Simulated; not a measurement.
Values are calculated unless marked as measured or tabulated.
Ionisation of the radium ion Ra3+, [Hg] 6p5, to [Hg] 6p4 as the strength of local exchange is varied. Code: a radial shooting solver on a logarithmic mesh with Libxc functionals. Model: Dirac Kohn-Sham, Slater X-alpha exchange (alpha = 2/3 is LDA exchange), no correlation, spin-unpolarised, spherical densities, finite nucleus; open shells fill j = l - 1/2 first; Fermi nuclear charge, rms radius 5.7211 fm.

\begin{tabular}{lrrrrr}
alpha & E(Ra3+) (hartree) & exchange (hartree) & IE (eV) & -e of the level emptied (eV) & <r> of it (bohr) \\ \hline
0.617 & -24983.7790 & -386.9538 & 40.467 & 35.221 (6p3/2) & 2.086 \\
0.667 & -25015.1561 & -418.8294 & 41.259 & 35.988 (6p3/2) & 2.070 \\
0.827 & -25115.8236 & -521.3528 & 43.844 & 38.498 (6p3/2) & 2.023 \\
0.832 & -25118.9759 & -524.5695 & 43.926 & 38.578 (6p3/2) & 2.021 \\
0.86 & -25136.6358 & -542.5971 & 44.387 & 39.026 (6p3/2) & 2.013 \\
0.888 & -25154.3078 & -560.6490 & 44.850 & 39.476 (6p3/2) & 2.005 \\
\end{tabular}

NIST Atomic Spectra Database: 41 +/- 1.7 eV (theoretical). The Delta-SCF value meets it near alpha = 0.65. Spin polarisation and multiplet splitting are left out, so open shells lie too high by an amount that depends on their filling.

Beside tabulated values, note that spin-unpolarised runs miss the spin-polarisation part of the exchange energy of open shells.

Cost: 12 timed runs behind this took 0.12 to 0.13 s of wall time each (median 0.13 s), on one thread (processor not recorded).
